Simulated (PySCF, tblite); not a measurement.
Problem. What does the GFN2-xTB structure of `C[C@H]1C=COC(OCF)=C1` look like in three dimensions?

Solution. 
```
atom  x, y, z in Å
C1    -2.4904   -0.3745    0.9061
C2    -1.5545   -0.4178   -0.3115
C3    -1.3168    0.9682   -0.8414
C4    -0.1242    1.5372   -0.8479
O5     1.0355    0.9437   -0.4183
C6     0.9107   -0.3533   -0.0019
O7     2.0932   -0.9249    0.3587
C8     3.2424   -0.1541    0.1966
F9     4.2804   -0.9235    0.5923
C10   -0.2286   -1.0327    0.0476
H11   -2.6656   -1.3799    1.2803
H12   -3.4458    0.0668    0.6314
H13   -2.0462    0.2198    1.7013
H14   -2.0447   -1.0268   -1.0850
H15   -2.1693    1.5174   -1.2061
H16    0.0770    2.5356   -1.2041
H17    3.4125    0.1186   -0.8570
H18    3.2317    0.7440    0.8338
H19   -0.2069   -2.0545    0.3825
```

Any rigid rotation of these coordinates is as good. Atoms count from 1 in this order. The 4 C–O bonds span 1.362 Å (C6–O7, drawn single) to 1.393 Å (O7–C8, drawn single), a spread of 0.031 Å. The C–C distances run from 1.321 Å (C3=C4, drawn double) to 1.536 Å (C1–C2, drawn single), a spread of 0.215 Å. The 6-membered ring C2–C3–C4–O5–C6–C10 has internal angles of 108.8° to 125.1° (sum 720°, against 720° for a flat polygon); it is almost planar, 0.02 Å rms from its mean plane, widest ring torsion 6°. Of the pairs four or more bonds apart, O5···H18 is among the closest relative to their van der Waals radii: 2.54 Å, 93 % of the sum of Bondi's values.

Bonds between heavy atoms (Å): C1–C2 1.536, C2–C3 1.503, C3=C4 1.321, C4–O5 1.372, O5–C6 1.368, C6–O7 1.362, O7–C8 1.393, C8–F9 1.351, C6=C10 1.327, C2–C10 1.505.

Structure optimised with GFN2-xTB, isolated species.

Point group: C1 (no symmetry element, even within 0.4 Å). Its GFN2-xTB frequencies are all real (lowest 24 cm⁻¹). The numbers are those of one conformer (O5–C6–O7–C8 -3°, C6–O7–C8–F9 -179°).

These are computed values.

Time and hardware: one of the runs behind this, the PBE0/pcSseg-1 NMR shielding run (19 atoms in its input), took 40 s of wall time on one thread (processor not recorded).
